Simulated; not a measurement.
Two members of one family (Series SiH2MeX), computed with an electronic-structure code in the gas phase. The two geometries come from different levels. Binding counts from free atoms in the multiplicity of their measured ground term, without zero-point energy. The structures are stationary points that may keep the symmetry of their start.

First: SiH2Me(nBu) (singlet, charge 0, PBE-D4/def2-SVP geometry).

```xyz
20

Si    1.575    1.358    0.313
H     1.038    2.746    0.569
H     2.131    0.846    1.620
C     2.953    1.433   -0.982
H     2.569    1.827   -1.946
H     3.377    0.426   -1.168
H     3.779    2.095   -0.648
C     0.156    0.230   -0.252
C    -1.015    0.129    0.739
C    -2.188   -0.744    0.263
C    -1.848   -2.225    0.088
H    -0.207    0.605   -1.236
H     0.591   -0.774   -0.456
H    -0.643   -0.264    1.713
H    -1.396    1.151    0.958
H    -3.022   -0.644    0.992
H    -2.576   -0.334   -0.697
H    -2.737   -2.812   -0.220
H    -1.068   -2.384   -0.686
H    -1.469   -2.665    1.035
```

```json
{"level": "PBE-D4/def2-SVP", "HOMO (eV)": "-6.84", "LUMO (eV)": "0.66", "gap (eV)": "7.49", "binding per atom (eV)": "3.99"}
{"level": "PBE-D4/def2-TZVP", "HOMO (eV)": "-6.87", "LUMO (eV)": "0.15", "gap (eV)": "7.02", "binding per atom (eV)": "3.97"}
{"level": "r2SCAN-D4/def2-TZVP", "HOMO (eV)": "-7.12", "LUMO (eV)": "0.68", "gap (eV)": "7.80", "binding per atom (eV)": "3.93"}
{"level": "PBE0-D4/def2-SVP", "HOMO (eV)": "-8.14", "LUMO (eV)": "1.50", "gap (eV)": "9.64", "binding per atom (eV)": "3.97"}
{"level": "LC-ωPBE/def2-TZVP", "HOMO (eV)": "-10.82", "LUMO (eV)": "2.99", "gap (eV)": "13.81", "binding per atom (eV)": "3.91"}
```

Second: SiH2Me(NHtBu) (singlet, charge 0, r2SCAN-D4/def2-SVP geometry).

Cartesian coordinates in Å:
```
Si 1.664 0.735 -0.456
H 1.497 2.209 -0.264
H 2.512 0.264 0.695
C 2.575 0.394 -2.060
H 3.550 0.908 -2.072
H 1.995 0.747 -2.926
H 2.768 -0.684 -2.192
N 0.117 -0.054 -0.582
C -0.899 -0.226 0.465
C -0.902 1.015 1.361
C -2.267 -0.376 -0.210
C -0.597 -1.474 1.312
H 0.083 -0.810 -1.263
H -1.674 0.924 2.141
H 0.068 1.145 1.872
H -1.106 1.922 0.772
H -2.492 0.513 -0.819
H -3.068 -0.510 0.534
H -2.277 -1.256 -0.877
H 0.386 -1.381 1.802
H -0.574 -2.374 0.676
H -1.359 -1.630 2.093
```

**Question.** Estimate how these quantities change from the first to the second (second minus first).

**Answer.** 
```tsv
level	Δ HOMO (eV)	Δ LUMO (eV)	Δ gap (eV)	Δ binding per atom (eV)
PBE-D4/def2-SVP	1.80	-0.25	-2.05	0.01
PBE-D4/def2-TZVP	1.64	-0.21	-1.85	0.02
r2SCAN-D4/def2-TZVP	1.62	-0.23	-1.85	0.00
PBE0-D4/def2-SVP	1.70	-0.23	-1.93	0.00
LC-ωPBE/def2-TZVP	1.51	-0.15	-1.66	0.01
```

Timing: 20 timed runs behind this (inputs of 20 to 22 atoms) took 1.5 to 49 s of wall time each (median 3.9 s), on 2 to 4 threads of AMD EPYC 7R13 or Intel Xeon at 2.5 GHz, plus one NVIDIA H100 GPU for 10 of the runs. Of these: PBE-D4/def2-SVP single point (2 runs, 20 to 22 atoms), 1.5 to 3.1 s each on 2 to 4 threads, plus one NVIDIA H100 GPU for one of the runs; PBE-D4/def2-TZVP single point (6 runs, 20 to 22 atoms), 1.9 to 30 s each on 2 to 4 threads, plus one NVIDIA H100 GPU for 3 of the runs; r2SCAN-D4/def2-TZVP single point (4 runs, 20 to 22 atoms), 2 to 49 s each on 2 to 4 threads, plus one NVIDIA H100 GPU for 2 of the runs; PBE-D4/def2-SVP relaxation (20 atoms), 19 s on 4 threads. This isn't a like-for-like benchmark. The hosts and some GPUs were shared, so the times are rough. The program was a development build.
